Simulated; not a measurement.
`C[Se][SiH3]` + `CC(=N)Cl` → `C[Se][SiH2]Cl` + `CC=N`  (formal exchange of groups at the Si–H bond)

Gas-phase electronic energies from the program, PBE0-D4/def2-TZVP geometries. CBS: MP2 limit from def2 TZ/QZ plus the TZ coupled-cluster correction, frozen cores. DFT in def2-TZVPP. HSE06 is defined as in plane-wave codes. For Se outer-core shells are correlated without core-valence functions, which leaves a few kJ/mol of doubt a bond. Scalar relativity is left out up to krypton. One conformer a species, not always the lowest.

| level | ΔE (kJ/mol) | difference from CCSD(T)/CBS |
| --- | --- | --- |
| revPBE-D4 | -107.6 | 18.1 |
| PBE0-D4 | -118.0 | 7.7 |
| HSE06-D4 | -118.0 | 7.7 |
| ωB97X-V | -120.6 | 5.1 |
| PBE-QIDH | -123.0 | 2.7 |
| revPBE | -109.2 | 16.5 |
| BLYP | -109.7 | 16.0 |
| PBE0 | -117.2 | 8.5 |
| r2SCAN0 | -120.7 | 5.0 |
| RPA@PBE/def2-TZVPP | -116.1 | 9.6 |
| HF/def2-SVP | -129.0 | -3.3 |
| HF/def2-TZVPP | -133.4 | -7.7 |
| CCSD(T)/def2-TZVPP | -121.3 | 4.4 |
| HF/def2-QZVPP | -134.2 | -8.5 |
| MP2/def2-QZVPP | -126.0 | -0.3 |
| HF/CBS(def2) | -134.3 | -8.6 |
| CCSD(T)/CBS | -125.7 | 0 |

Task: What do rigid-rotor, harmonic-oscillator terms from PBE0-D4/def2-TZVP frequencies (298.15 K, 1 bar) make of the CCSD(T)/CBS value? (Estimate.)

Result: the program gave: ΔZPE = +8.0 kJ/mol, ΔH = -117.2 kJ/mol, ΔS = 1 J/(mol·K), ΔG = -117.6 kJ/mol.

Largest T1 diagnostic among the species: 0.012.

In def2-TZVPP, CCSD(T) changes the Hartree–Fock value by +12.1 kJ/mol (the triples alone add +3.8 kJ/mol) and MP2 changes it by +10.2 kJ/mol. From PBE to PBE0 (25 % exact exchange), in def2-TZVPP and without D4, ΔE moves by −8.7 kJ/mol.

CCSD(T)/CBS has its own doubt, a few kJ/mol and more with outer-core shells, so smaller differences from it don't rank the levels.

Wall-clock times of runs on species here (8 to 9 atoms): revPBE-D4/def2-TZVPP single point (4 runs), 0.85 to 4.4 s each; PBE0-D4/def2-TZVPP single point (4 runs), 1.1 to 7 s each; HSE06-D4/def2-TZVPP single point (2 runs), 2.6 to 7.5 s each; wB97X-V/def2-TZVPP single point (4 runs), 2.8 to 18 s each; PBE0-D4/def2-TZVP relaxation (4 runs), 21 to 36 s each; PBE0-D4/def2-TZVP vibrational analysis (4 runs), 29 s to 4 min each. They ran on 2 to 4 threads of Arm Neoverse V2 (where recorded). Some hosts were shared with other jobs. The program was a development build.
